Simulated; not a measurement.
Program: an electronic-structure code. Geometries: PBE0-D4/def2-TZVP. ΔE: electronic, gas phase. CBS: MP2 limit from def2 TZ/QZ plus the TZ coupled-cluster correction, frozen cores. DFT in def2-TZVPP. Elements past krypton have def2 core potentials. For Mo outer-core shells are correlated without core-valence functions, which leaves a few kJ/mol of doubt a bond. Each species was taken in one conformer, which may not be the lowest.

Reaction (substitution at a C–O bond): `C[O][Mo](=[O])([OH])([Cl])[Cl]` + `O[SiH2]O[SiH](O)O` → `CO[SiH2]O[SiH](O)O` + `[O]=[Mo]([OH])([OH])([Cl])[Cl]`

`C[O][Mo](=[O])([OH])([Cl])[Cl]`:

Cartesian coordinates in Å:
```
C 1.115 0.399 1.544
O -0.109 -0.083 1.084
Mo -0.934 -0.360 -0.536
O -2.378 -0.979 -0.037
O -1.192 -0.401 -2.381
Cl -0.936 1.949 -0.727
Cl 0.699 -1.970 -0.880
H 1.925 -0.219 1.142
H 1.123 0.358 2.634
H 1.249 1.434 1.210
H -0.562 -0.129 -3.054
```

`O[SiH2]O[SiH](O)O`:

```xyz
12

O    -0.291    1.953    0.281
Si   -0.126    0.806    1.465
O     0.171   -0.592    0.702
Si    0.466   -1.161   -0.811
O    -0.010   -0.026   -1.883
O    -0.327   -2.553   -1.087
H    -0.017    2.850    0.474
H     1.002    1.181    2.355
H    -1.382    0.678    2.238
H     1.896   -1.494   -0.911
H    -0.123    0.860   -1.518
H    -1.259   -2.501   -1.304
```

`CO[SiH2]O[SiH](O)O`:

Cartesian coordinates in Å:
```
C 1.140 -1.894 1.363
O 0.544 -0.829 0.651
Si -0.935 -0.951 -0.073
O -1.254 0.515 -0.681
Si -0.599 2.022 -0.724
O -0.688 2.666 -2.215
O 0.960 1.909 -0.253
H 1.375 -2.732 0.700
H 0.487 -2.250 2.167
H 2.069 -1.532 1.807
H -0.885 -1.962 -1.159
H -1.949 -1.337 0.940
H -1.407 2.902 0.134
H -0.036 2.388 -2.860
H 1.178 1.087 0.204
```

`[O]=[Mo]([OH])([OH])([Cl])[Cl]`:

Z-matrix (Å, degrees):
```
Mo
O 1 1.854
O 1 1.853 2 154.5
Cl 1 2.261 2 93.8 3 107.1
O 1 1.647 2 100.3 3 -143.3
Cl 1 2.392 2 78.9 3 -29.6
H 2 0.963 1 124.4 3 8.5
H 3 0.963 1 124.4 2 -8.6
```

```
                         species  PBE-D4 energy (Eh)
`C[O][Mo](=[O])([OH])([Cl])[Cl]`         -1254.55304
             `O[SiH2]O[SiH](O)O`          -883.28926
            `CO[SiH2]O[SiH](O)O`          -922.54327
`[O]=[Mo]([OH])([OH])([Cl])[Cl]`         -1215.28870
```

Problem. Work out ΔE.

Solution. ΔE = (-922.54327) + (-1215.28870) − (-1254.55304) − (-883.28926) = 0.01033 Eh = +27.1 kJ/mol. CCSD(T)/CBS gives +27.2 kJ/mol.

Largest T1 diagnostic among the species: 0.024, so the coupled-cluster value is less sure than usual.

In def2-TZVPP, CCSD(T) changes the Hartree–Fock value by +7.9 kJ/mol (the triples alone add +3.3 kJ/mol) and MP2 changes it by +13.0 kJ/mol.

Wall-clock times of runs on species here (8 to 15 atoms): PBE0-D4/def2-TZVPP single point (4 runs), 7 to 16 s each on 2 threads, plus one NVIDIA H100 GPU for 3 of the runs; PBE-D4/def2-TZVPP single point (4 runs), 5.5 to 16 s each on 2 threads, plus one NVIDIA H100 GPU for 3 of the runs; CCSD(T)/def2-TZVPP single point (4 runs), 10 to 36 s each on one NVIDIA H100 GPU, with 2 threads; PBE0-D4/def2-TZVP relaxation (4 runs), 25 s to 4.3 min each on one NVIDIA H100 GPU, with 2 threads; PBE0-D4/def2-TZVP vibrational analysis, 1.9 min on one NVIDIA H100 GPU, with 2 threads. The processor was AMD EPYC 7R13. The hosts and some GPUs were shared with other jobs. The program was a development build.
